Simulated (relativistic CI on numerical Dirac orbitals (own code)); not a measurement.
## Line list: Forbidden lines, At LXXXIV

Method of calculation: Dirac-Coulomb-Breit CI, orbitals from a KLI potential per configuration, model QED (radiative potential, 1s self-energy scaled to tabulated hydrogen-like ionisation energies), unscaled Slater integrals (own radial code, finite nucleus).

CI space: 1s2, 1s 2s, 1s 2p, 1s 3s, 1s 3p, 1s 3d, 1s 4s, 1s 4p, 1s 4d, 1s 4f, 1s 5s, 1s 5p, 1s 5d, 1s 5f, 1s 5g, 1s 6s, 1s 6p, 1s 6d, 2s2. Levels of other configurations are missing.

| λ vac (nm) | Lower | Upper | Type | A (s⁻¹) | log gf |
| --- | --- | --- | --- | --- | --- |
| 0.01178 | 1s2 1S_0 [1] | 1s 6d 1D_2 [59] | E2 | 3.51e+13 | -3.44 |
| 0.01179 | 1s2 1S_0 [1] | 1s 6d 3D_2 [55] | E2 | 2.80e+13 | -3.53 |
| 0.01179 | 1s2 1S_0 [1] | 1s 6p 3P°_2 [54] | M2 | 5.25e+12 | -4.26 |
| 0.01192 | 1s2 1S_0 [1] | 1s 5d 1D_2 [43] | E2 | 5.76e+13 | -3.21 |
| 0.01192 | 1s2 1S_0 [1] | 1s 5d 3D_2 [37] | E2 | 4.64e+13 | -3.31 |
| 0.01192 | 1s2 1S_0 [1] | 1s 5p 3P°_2 [36] | M2 | 9.01e+12 | -4.02 |
| 0.01217 | 1s2 1S_0 [1] | 1s 4d 1D_2 [29] | E2 | 1.01e+14 | -2.95 |
| 0.01219 | 1s2 1S_0 [1] | 1s 4d 3D_2 [23] | E2 | 8.27e+13 | -3.04 |
| 0.01219 | 1s2 1S_0 [1] | 1s 4p 3P°_2 [22] | M2 | 1.73e+13 | -3.72 |
| 0.01223 | 1s2 1S_0 [1] | 1s 4s 3S_1 [18] | M1 | 9.33e+12 | -4.20 |
| 0.01276 | 1s2 1S_0 [1] | 1s 3d 1D_2 [17] | E2 | 1.74e+14 | -2.67 |
| 0.01279 | 1s2 1S_0 [1] | 1s 3d 3D_2 [13] | E2 | 1.45e+14 | -2.75 |
| 0.01280 | 1s2 1S_0 [1] | 1s 3p 3P°_2 [12] | M2 | 3.90e+13 | -3.32 |
| 0.01292 | 1s2 1S_0 [1] | 1s 3s 3S_1 [8] | M1 | 2.03e+13 | -3.82 |
| 0.01488 | 1s2 1S_0 [1] | 1s 2p 3P°_2 [6] | M2 | 1.07e+14 | -2.75 |
| 0.01547 | 1s2 1S_0 [1] | 1s 2s 3S_1 [2] | M1 | 4.89e+13 | -3.28 |
| 0.05226 | 1s 2p 3P°_1 [3] | 1s 5f 3F°_3 [41] | E2 | 1.11e+13 | -2.50 |
| 0.05758 | 1s 2p 3P°_1 [3] | 1s 4f 3F°_3 [27] | E2 | 1.60e+13 | -2.25 |
| 0.05973 | 1s 2p 3P°_2 [6] | 1s 5f 3F°_4 [45] | E2 | 1.34e+13 | -2.19 |
| 0.05989 | 1s 2p 1P°_1 [7] | 1s 5f 1F°_3 [47] | E2 | 1.14e+13 | -2.37 |
| 0.06668 | 1s 2p 3P°_2 [6] | 1s 4f 3F°_4 [30] | E2 | 1.99e+13 | -1.92 |
| 0.06689 | 1s 2p 1P°_1 [7] | 1s 4f 1F°_3 [31] | E2 | 1.70e+13 | -2.10 |

Terms are leading LS components. Brackets give the number of a level in order of energy, since labels repeat. The list gives strong lines, with weight on those to low levels, among the lowest 59 of 60 levels, so that lines to higher ones, which can be the strongest, are missing. Levels whose partners in the same complex of configurations lie outside the list can be far off, and so can their lines. Rates are taken at the computed energies, electric ones in the length gauge.

At this charge energies of transitions that change n are usually good to better than 1 %, and those within a shell (Δn = 0) to a few per cent.

LS names give the leading component of a level, which can be under half, so a name can repeat, a term be missing and a line seem to break the LS rules.

A run of the calculation behind this took 1.4 s (wall time) on one thread (processor not recorded).
